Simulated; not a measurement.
Species: Cm III. Configuration: [Rn] 5f7 7s1 (not the ground configuration). All-electron calculation, Dirac Kohn-Sham, PBE, spin-unpolarised, spherical densities, finite nucleus; open shells fill j = l - 1/2 first; Fermi nuclear charge, rms radius 5.8153 fm. Program: a radial shooting solver on a logarithmic mesh with Libxc functionals.

X-ray form factor f0, the Fourier transform of the density (f0(0) = 94):

sin(theta)/lambda (1/angstrom),f0 (electrons)
0.05,92.878
0.1,89.876
0.15,85.759
0.2,81.188
0.25,76.570
0.3,72.140
0.4,64.270
0.5,57.795
0.6,52.423
0.8,43.899
1,37.422
1.25,31.176
1.5,26.178
2,18.993

Cost: the run behind this needed 0.19 s (wall time) on one thread of Arm Neoverse V2. The host was shared, so the time is rough.
